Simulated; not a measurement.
Values are calculated unless marked as measured or tabulated.
The nuclear charge of the radium ion Ra2+ is varied continuously with 86 electrons held in [Rn]. Level of theory: scalar-relativistic Kohn-Sham, BLYP, spin-polarised, spherical densities, finite nucleus; Fermi nuclear charge, rms radius 5.7211 fm (a radial shooting solver on a logarithmic mesh with Libxc functionals). By the Hellmann-Feynman theorem dE/dZ = E(electron-nucleus)/Z, the electronic potential at the nucleus (averaged over a nucleus of fixed radius). The scalar-relativistic energy here is not variational (the density holds large components alone), so the two differ by a part that grows with Z.

[
 {"Z": "87", "E (hartree)": "-24249.3364", "E(electron-nucleus)/Z (hartree)": "-699.678", "HOMO": "6p", "e(HOMO) (eV)": "-17.224", "<r> HOMO (bohr)": "2.244"},
 {"Z": "87.25", "E (hartree)": "-24426.6368", "E(electron-nucleus)/Z (hartree)": "-702.922", "HOMO": "6p", "e(HOMO) (eV)": "-19.897", "<r> HOMO (bohr)": "2.194"},
 {"Z": "87.5", "E (hartree)": "-24604.7720", "E(electron-nucleus)/Z (hartree)": "-706.173", "HOMO": "6p", "e(HOMO) (eV)": "-22.662", "<r> HOMO (bohr)": "2.149"},
 {"Z": "87.75", "E (hartree)": "-24783.7441", "E(electron-nucleus)/Z (hartree)": "-709.431", "HOMO": "6p", "e(HOMO) (eV)": "-25.516", "<r> HOMO (bohr)": "2.106"},
 {"Z": "88", "E (hartree)": "-24963.5553", "E(electron-nucleus)/Z (hartree)": "-712.698", "HOMO": "6p", "e(HOMO) (eV)": "-28.455", "<r> HOMO (bohr)": "2.066"},
 {"Z": "88.25", "E (hartree)": "-25144.2079", "E(electron-nucleus)/Z (hartree)": "-715.973", "HOMO": "6p", "e(HOMO) (eV)": "-31.479", "<r> HOMO (bohr)": "2.028"},
 {"Z": "88.5", "E (hartree)": "-25325.7041", "E(electron-nucleus)/Z (hartree)": "-719.257", "HOMO": "6p", "e(HOMO) (eV)": "-34.583", "<r> HOMO (bohr)": "1.992"},
 {"Z": "88.75", "E (hartree)": "-25508.0465", "E(electron-nucleus)/Z (hartree)": "-722.549", "HOMO": "6p", "e(HOMO) (eV)": "-37.767", "<r> HOMO (bohr)": "1.959"},
 {"Z": "89", "E (hartree)": "-25691.2373", "E(electron-nucleus)/Z (hartree)": "-725.849", "HOMO": "6p", "e(HOMO) (eV)": "-41.028", "<r> HOMO (bohr)": "1.927"}
]

The central difference of E at Z = 88 is -720.928 hartree, to compare with the third column; the second derivative is -13.5 hartree.

Time and hardware: 9 timed runs behind this needed 0.28 to 0.29 s of wall time each (median 0.29 s), on one thread (processor not recorded).
